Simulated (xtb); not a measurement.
Intended: C$_{2}$H$_{2}$N (SMILES [CH2]C#N), doublet, geometry from GFN2-xTB, xtb 6.7.1 with GFN2-xTB with ALPB(water).

Input for xtb:
```
$ xtb mol.xyz --gfn 2 --chrg 0 --uhf 1 --alpb water --json

# file mol.xyz
6

C     0.00333613   -0.16861170   -1.16204150
C    -0.00051194    0.02587429    0.17832093
N    -0.00381510    0.19281948    1.32887713
H     0.93232340   -0.24906440   -1.69689616
H    -0.92256280   -0.24424744   -1.70292033
```

What the program printed (banner, timings and long lists left out):

```
########################################################################
[ERROR] Program stopped due to fatal error
-2- reading geometry input 'mol.xyz' failed
-1- Error: Atom number missmatch in xyz file
 --> mol.xyz:1:1
  |
1 | 6
  | ^ found 5 atoms in input
  |
########################################################################
```

### Question
Find the mistake and give the fix.

### Answer
The first line of the XYZ file counts one atom too many. The program stops before any SCF cycle: `-1- Error: Atom number missmatch in xyz file`. Mend: give the true count.
```diff
 # file mol.xyz
-6
+5
```
The mended run converges to -8.11224 Eh.
